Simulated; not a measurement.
AlH2(CF3) (CH₂AlF₃). The state is a triplet with charge 0. Geometry PBE-D4/def2-SVP, that of the neutral singlet; atoms count from 1.

| atom | x (Å) | y (Å) | z (Å) |
| --- | --- | --- | --- |
| Al1 | -0.693 | -0.926 | 0.177 |
| H2 | -2.244 | -0.643 | 0.410 |
| H3 | -0.042 | -2.376 | 0.059 |
| C4 | 0.521 | 0.679 | -0.079 |
| F5 | 0.140 | 1.788 | 0.616 |
| F6 | 0.488 | 1.024 | -1.412 |
| F7 | 1.829 | 0.455 | 0.229 |

At PBE0-D4/def2-TZVP a singlet of charge 0 lies 4.83 eV below the triplet at the same geometry.

Question: Estimate the Mulliken populations from the PBE0/def2-TZVP orbitals of the program.

Answer: 
| atom | charge (e) | spin (α − β) |
| --- | --- | --- |
| Al1 | -0.06 | 1.11 |
| H2 | -0.03 | 0.07 |
| H3 | -0.02 | 0.08 |
| C4 | 0.39 | 0.46 |
| F5 | -0.09 | 0.09 |
| F6 | -0.09 | 0.11 |
| F7 | -0.09 | 0.09 |
Mulliken values depend strongly on the basis.

Question: Where does the spin sit?

Answer: Summed by element: Al 1.11, H 0.15, C 0.46, F 0.28, of 2 unpaired in all. Largest on single atoms: Al1 1.11, C4 0.46, F6 0.11.

Question: And the Mayer bond orders between heavy atoms (over 0.3)?

Answer: Al1–C4 0.69 (2.03 Å); C4–F5 1.15 (1.36 Å); C4–F6 1.12 (1.38 Å); C4–F7 1.15 (1.36 Å).
